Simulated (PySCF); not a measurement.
Orbital gap (eV) of eight silicon and germanium compounds: PBE beside CAM-B3LYP, computed with PySCF for isolated molecules in the bases named; differences from unrounded values. The eight are the first of their class met in an unordered collection, after screening for sound electronic states; none was chosen by its value. Each molecule has one DFT geometry for both levels.

```csv
molecule,basis,CAM-B3LYP,PBE,difference
"C2H5ClSi2, SMILES C#C[Si@@H]([SiH3])Cl",def2-TZVP,9.33,4.89,-4.44
"Si(H)(Br)(NH2)2 (BrH₅N₂Si), SMILES N[SiH](N)Br",def2-TZVP,10.67,6.24,-4.43
"GeHFBr2, SMILES [GeH]([F])([Br])[Br]",def2-TZVP,9.30,4.78,-4.51
"C3H6OSi, SMILES C1=C[SiH2]CO1",def2-TZVP,9.27,…,…
"C2H7ClOSi2, SMILES O[SiH2]/C(Cl)=C/[SiH3]",def2-TZVP,8.83,…,…
"Si(Cl)(Br)(NH2)2 (BrClH₄N₂Si), SMILES N[Si](N)(Cl)Br",def2-TZVP,10.53,5.93,-4.60
"CH7FOSi2, SMILES FC[SiH2][SiH2]O",def2-TZVP,9.71,…,…
"Si(H)(NCO)(OH)2 (CH3NO3Si), SMILES O=C=N[SiH](O)O",def2-TZVP,11.45,6.74,-4.70
```

Q: Fill in the missing entries. (Estimate from the structure and the level; the computed values follow.)

A: 
- CH7FOSi2, SMILES FC[SiH2][SiH2]O, PBE: 5.26
- CH7FOSi2, SMILES FC[SiH2][SiH2]O, difference: -4.45
- C2H7ClOSi2, SMILES O[SiH2]/C(Cl)=C/[SiH3], PBE: 4.37
- C2H7ClOSi2, SMILES O[SiH2]/C(Cl)=C/[SiH3], difference: -4.46
- C3H6OSi, SMILES C1=C[SiH2]CO1, PBE: 4.67
- C3H6OSi, SMILES C1=C[SiH2]CO1, difference: -4.59

PBE lies below CAM-B3LYP in 8 and above it in 0 of the eight; the mean signed difference is -4.52 and the largest -4.70 eV.
